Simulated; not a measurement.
The numbers below are computed, except where a source is named.
All-electron atom: As in [Ar] 3d10 4s1 4p3 5s1 (not the ground configuration).

Level of theory: scalar-relativistic Kohn-Sham, LDA (Slater exchange, Perdew-Wang correlation), spin-polarised, spherical densities, finite nucleus; open shells are filled with parallel spins first; Fermi nuclear charge, rms radius 4.0968 fm (a radial shooting solver on a logarithmic mesh with Libxc functionals).

Energy parts (hartree):
total: -2257.28784
kinetic: 2299.91160
electron-nucleus: -5437.60687
Hartree: 960.83776
exchange-correlation: -80.43032

Orbitals (lengths in bohr, moments of r in powers of bohr; <r^-3> diverges for s and p1/2):
| orbital | occ. | eigenvalue (hartree) | <r^2> | <r^-3> |
|---|---|---|---|---|
| 1s up | 1 | -430.1381 | 0.002794 | - |
| 1s down | 1 | -430.1283 | 0.002794 | - |
| 2s up | 1 | -54.76389 | 0.04864 | - |
| 2s down | 1 | -54.75850 | 0.04864 | - |
| 2p up | 3 | -48.10060 | 0.03853 | 1105 |
| 2p down | 3 | -48.09330 | 0.03853 | 1105 |
| 3s up | 1 | -7.18581 | 0.4149 | - |
| 3s down | 1 | -7.17372 | 0.4137 | - |
| 3p up | 3 | -5.12558 | 0.4500 | 153.5 |
| 3p down | 3 | -5.11132 | 0.4475 | 153.9 |
| 3d up | 5 | -1.72718 | 0.5864 | 16.89 |
| 3d down | 5 | -1.70443 | 0.5675 | 17.12 |
| 4s up | 1 | -0.75600 | 3.930 | - |
| 4s down | 0 | -0.61563 | 3.996 | - |
| 4p up | 3 | -0.38041 | 6.028 | 11.00 |
| 4p down | 0 | -0.24644 | 6.922 | 10.22 |
| 5s up | 1 | -0.08299 | 37.79 | - |
| 5s down | 0 | -0.04726 | 54.04 | - |

The highest occupied level is 5s up at -2.258 eV. The configuration is held as typed, so some empty levels lie below it. Spin moment in Bohr magnetons: 5.

Run on one thread of a shared host, so times are rough (Intel(R) Xeon(R) Platinum 8488C): 0.16 s of CPU time, 0.17 s wall, 14 iterations on 2437 mesh points.
